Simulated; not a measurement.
The numbers below are computed, except where a source is named.
Correlation energies from several functionals, in hartree. Species: Cu+ [Ar] 3d10; Ac2+ [Rn] 7s1. Code: a radial shooting solver on a logarithmic mesh with Libxc functionals. Model: non-relativistic Kohn-Sham, exchange-only B88, spin-polarised, spherical densities, point nucleus. Every spin shell is full or empty, so the densities are truly spherical. Functionals are evaluated on that one density, not self-consistently.

functional,Cu+,Ac2+
PW92,-2.5121,-9.2109
VWN5,-2.5241,-9.2472
PZ,-2.5076,-9.2219
Chachiyo,-2.4731,-9.1147
AM05,-2.3124,-8.6937
OP (B88),-1.3050,-4.6675
SCAN,-1.3397,-5.4745
Tao-Mo,-1.2615,-5.3193

Time and hardware: of two timed runs behind this, the shorter needed 0.26 s of wall time and the longer 0.45 s, on one thread (processor not recorded).
